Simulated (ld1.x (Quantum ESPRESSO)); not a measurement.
**Scattering properties, TM potential for nickel (Ni)**

- Element: nickel
- Generator: ld1.x (Quantum ESPRESSO) 7.5
- Type: norm-conserving Troullier–Martins (Kleinman–Bylander form)
- Functional: PBE
- Relativity: scalar-relativistic
- Frozen core: [Ne]
- Valence charge: 18
- Reference configuration: 3s2 3p6 3d7 4s0 4p0 (charge +3)
- Partial waves: 3p (bound): rc 0.95 bohr; 3d (bound): rc 1.35 bohr; 4f channel at 0.4 Ry: rc 1.45 bohr; 3s (bound): rc 1.10 bohr
- Local potential: the s channel
- Core correction: a·sin(br)/r model core inside 0.80 bohr

The phase is arctan(r·u′/u) with u = r·R(r), unwrapped; energies in Ry, scanned from -13 to 5 Ry. A pole is an energy at which the radial function vanishes at the test radius. The pseudo phase is shifted by a multiple of π to meet the all-electron one at the reference energy, and phase errors are pseudo minus all-electron; the curves can meet again beyond the range given. Levels narrower than the energy grid can be missing from the lists of poles.

```tsv
channel	radius (bohr)	reference energy (Ry)	poles, all-electron	poles, pseudo	unbroken range about the reference energy with phases within 0.05 rad	phase error 1 Ry above the reference energy (rad)
s	1.61	-11.07	-10.84	-10.84, 4.30	below -3.9	-0.001
p	1.61	-8.14	-7.79	-7.79	below -1.7	-0.001
d	1.61	-3.46	-2.78	-2.78	below 2.1	+0.000
f	1.61	0.40	none	none	the whole range	+0.000
```

Phases in the p channel:

```json
{"E (Ry)": "-13.00", "all-electron": "1.354", "pseudo": "1.353"}
{"E (Ry)": "-12.04", "all-electron": "1.336", "pseudo": "1.336"}
{"E (Ry)": "-11.08", "all-electron": "1.311", "pseudo": "1.310"}
{"E (Ry)": "-10.12", "all-electron": "1.266", "pseudo": "1.266"}
{"E (Ry)": "-9.16", "all-electron": "1.137", "pseudo": "1.136"}
{"E (Ry)": "-8.20", "all-electron": "-1.170", "pseudo": "-1.171"}
{"E (Ry)": "-7.24", "all-electron": "-1.697", "pseudo": "-1.698"}
{"E (Ry)": "-6.28", "all-electron": "-1.782", "pseudo": "-1.784"}
{"E (Ry)": "-5.32", "all-electron": "-1.837", "pseudo": "-1.840"}
{"E (Ry)": "-4.36", "all-electron": "-1.892", "pseudo": "-1.899"}
{"E (Ry)": "-3.40", "all-electron": "-1.962", "pseudo": "-1.975"}
{"E (Ry)": "-2.44", "all-electron": "-2.066", "pseudo": "-2.092"}
{"E (Ry)": "-1.48", "all-electron": "-2.245", "pseudo": "-2.307"}
{"E (Ry)": "-0.52", "all-electron": "-2.606", "pseudo": "-2.768"}
{"E (Ry)": "0.44", "all-electron": "-3.294", "pseudo": "-3.556"}
{"E (Ry)": "1.40", "all-electron": "-3.944", "pseudo": "-4.112"}
{"E (Ry)": "2.36", "all-electron": "-4.272", "pseudo": "-4.368"}
{"E (Ry)": "3.32", "all-electron": "-4.436", "pseudo": "-4.501"}
{"E (Ry)": "4.28", "all-electron": "-4.532", "pseudo": "-4.582"}
```

The run behind this took 1.8 s of wall time on one thread (processor not recorded).
